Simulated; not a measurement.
Reactions of CH$_{9}$BSiSn (`[CH3][SnH2][BH][SiH3]`).

Program: an electronic-structure code. Geometries: PBE0-D4/def2-TZVP. ΔE: electronic, gas phase. CCSD(T)/CBS is the MP2 limit (def2-TZVPP, def2-QZVPP) plus CCSD(T) − MP2 in def2-TZVPP, frozen cores. This one scheme is used for every species, atoms too. Open shells (•) are unrestricted, without spin–orbit coupling. Spin–orbit coupling would lower the free atoms: a little for B, C, Si; strongly for Sn. Elements past krypton have def2 core potentials. Bonds to Ge, Sn are less sure, by a few kJ/mol each and by 10 to 20 or more in all where they break to atoms, as the def2 sets lack core-valence functions. Scalar relativity is left out up to krypton. One conformer a species, not always the lowest.

```
                                                                            reaction  MP2/CBS(def2) (kJ/mol)  CCSD/CBS(def2) (kJ/mol)
                      `[CH3][SnH2][BH][SiH3]` + `OCF` → `FCOB[SiH3]` + `[CH3][SnH3]`                    -125                     -126
                                `[CH3][SnH2][BH][SiH3]` → B• + C• + 9 H• + Si• + Sn•                    3893                     3894
                             `[CH3][SnH2][BH][SiH3]` → `[BH2][SnH2][CH3]` + `[SiH2]`                     245                      225
     `[CH3][SnH2][BH][SiH3]` + `[SH][GeH3]` → `[SiH3][S][GeH3]` + `[BH2][SnH2][CH3]`                     -80                      -69
                                 `[CH3][SnH2][BH][SiH3]` → `[BH2][SnH]([CH3])[SiH3]`                     -47                      -40
                      `[CH3][SnH2][BH][SiH3]` + `OCS` → `[SiH3]BOCS` + `[CH3][SnH3]`                    -149                     -148
`[CH3][SnH2][BH][SiH3]` + `O=C([SiH3])S` → `O=C([SiH3])S[SiH3]` + `[BH2][SnH2][CH3]`                     -78                      -67
                      `[CH3][SnH2][BH][SiH3]` + `C=N` → `C=NB[SiH3]` + `[CH3][SnH3]`                    -132                     -125
                `[CH3][SnH2][BH][SiH3]` + `CNC` → `CN(C)[SiH3]` + `[BH2][SnH2][CH3]`                     -58                      -50
                `[CH3][SnH2][BH][SiH3]` + `BCCl` → `B[CH2][SnH2][CH3]` + `[SiH3]BCl`                    -201                     -184
```

Q: Give the CCSD(T)/CBS values in the same order. (Estimate.)

A: The calculation gave: -126, 3932, 231, -69, -40, -149, -67, -128, -49, -189 kJ/mol.

Largest T1 diagnostic: 0.017, for `O=C([SiH3])S`.

Wall-clock times of runs on species here (3 to 13 atoms): PBE0-D4/def2-TZVPP single point (20 runs), 0.25 to 4.7 s each on 2 to 4 threads; PBE0-D4/def2-TZVP relaxation (20 runs), 1.3 s to 3.9 min each on 2 to 4 threads; MP2/def2-QZVPP single point (17 runs), 4.3 to 32 s each on 2 to 4 threads; CCSD(T)/def2-TZVPP single point (20 runs), 0.35 s to 5.3 min each on 2 to 4 threads, plus one NVIDIA H100 GPU for one of the runs. They ran on various AMD EPYC, Arm Neoverse and Intel Xeon processors (where recorded). Some hosts and some GPUs were shared, so the times are rough. The program was a development build.
